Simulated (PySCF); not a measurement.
¹⁹F chemical shifts

Level of theory: PBE0/pcSseg-1 with gauge-including orbitals, geometry from GFN2-xTB, in PySCF 2.14 (averaged over atoms made equivalent by symmetry, fast rotation or ring inversion, relativity neglected, single conformer, no solvent).

Shieldings were converted by a linear fit to measured shifts: ¹⁹F (scatter 6.0 ppm rms, 7.0 ppm with the 5 outliers that the fit left out vs CFCl3, solution or neat liquid, with a term for F on sp3 carbon). Occasional misses reach two or three times the rms, and more in compound classes unlike the fitted ones.

Question: Give the ¹⁹F shifts of `C[C@@H]1CC[C@@](F)(C(=O)Cl)C1`.

Answer: 
```tsv
compound	environment	δ (ppm)
C[C@@H]1CC[C@@](F)(C(=O)Cl)C1	fluorine on an sp3 carbon	-133.9
```

Question: Order these by ¹⁹F shift, lowest first.
A. CC(C)(C)/C=C(/Cl)C(=O)F
B. C=C[C@@](C)(C(=O)Cl)[C@@H](C)F
C. FC(F)(F)c1occ([SiH3])p1
D. FC(F)(F)CC[C@H]1CCOC1
E. N#C[C@H]1C/C(=C\F)[SiH2]1
F. C[C@@H]1CC(=S)[C@H](F)[C@@H]1Cl

Answer: B (-188.0 ppm, fluorine on an sp3 carbon), F (-164.2 ppm, fluorine on an sp3 carbon), E (-80.8 ppm, vinylic fluorine), D (-72.2 ppm, fluorine of a CF3 group), C (-61.9 ppm, fluorine of a CF3 group), A (42.0 ppm, fluorine bonded to C).

Timing: 7 timed runs behind this (PBE0/pcSseg-1 NMR shielding; inputs of 14 to 22 atoms) needed 39 s to 1.9 min of wall time each (median 53 s), on one thread of various Arm Neoverse and Intel Xeon processors (where recorded). Some hosts were shared with other jobs.
